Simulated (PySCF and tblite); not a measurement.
Values are calculated unless marked as measured or tabulated.
C7H12O, numbered as in [CH3:1][C@@H:2]1[CH2:3][CH2:4][CH2:5][C:6](=[O:7])[CH2:8]1.

Level: PBE0-D3(BJ)/pcSseg-1//GFN2-xTB, thermal terms from GFN2-xTB, symmetry numbers and mirror pairs counted. Conformers within 2.5 kcal/mol (GFN2-xTB free energy) were kept, 5 at most. GIAO shieldings: PBE0/pcSseg-1. Shifts are against TMS (¹H), TMS (¹³C) at the same level; of two unlike H on one atom, a is the less shielded. (PySCF 2.14, tblite 0.8.)

(1) What shifts does this protocol give at 298.15 K under fast conformational exchange?

(2) How do the conformers differ?

(3) Which signal moves most, for its nucleus, between 250 and 350 K through the change of populations alone?

Shifts are unscaled: against experiment ¹³C can be off by 15 ppm or more and ¹H by 0.8 ppm.

## Answers

(1) ¹H: 2.28 (H8a, 1H), 2.27 (H5a, 1H), 2.19 (H5b, 1H), 2.08 (H4a, 1H), 1.93 (H8b, 1H), 1.81 (H3a, 1H), 1.73 (H2, 1H), 1.69 (H4b, 1H), 1.24 (H3b, 1H), 1.08 (H1, 3H) ppm. ¹³C: 213.9 (C6), 53.1 (C8), 44.8 (C5), 39.0 (C2), 37.5 (C3), 30.1 (C4), 24.6 (C1) ppm.

(2) The 6-ring runs over atoms 2–3–4–5–6–8.
```
conformer                                                          shape  weight %
        1                     6-ring chair (all substituents equatorial)      82.0
        2                                        6-ring chair (C1 axial)      17.7
        3  6-ring twist-boat (ring torsions -30, 62, -28, -32, 63, -30°)       0.4
```

| signal | 1 | 2 | 3 | average |
| --- | --- | --- | --- | --- |
| H1 | 1.09 | 1.01 | 1.05 | 1.08 |
| H2 | 1.60 | 2.34 | 1.70 | 1.73 |
| H3a | 1.80 | 1.87 | 1.91 | 1.81 |
| H3b | 1.16 | 1.62 | 1.24 | 1.24 |
| H4a | 2.11 | 1.97 | 1.64 | 2.08 |
| H4b | 1.63 | 1.95 | 1.90 | 1.69 |
| H5a | 2.27 | 2.27 | 2.20 | 2.27 |
| H5b | 2.17 | 2.30 | 2.21 | 2.19 |
| H8a | 2.22 | 2.55 | 2.11 | 2.28 |
| H8b | 1.89 | 2.11 | 2.03 | 1.93 |
| C1 | 25.6 | 20.2 | 24.7 | 24.6 |
| C2 | 39.6 | 36.4 | 28.9 | 39.0 |
| C3 | 38.0 | 35.1 | 31.3 | 37.5 |
| C4 | 30.9 | 26.6 | 21.9 | 30.1 |
| C5 | 44.6 | 45.7 | 39.7 | 44.8 |
| C6 | 213.7 | 214.6 | 216.2 | 213.9 |
| C8 | 53.6 | 51.1 | 48.7 | 53.1 |

(3) H2: 1.71 ppm at 250 K, 1.73 ppm at 298.15 K, 1.75 ppm at 350 K.

The calculation behind this (20 atoms in its input) took 3.1 min (wall time) on one thread of AMD EPYC. The host was shared with other jobs, which can slow a run.
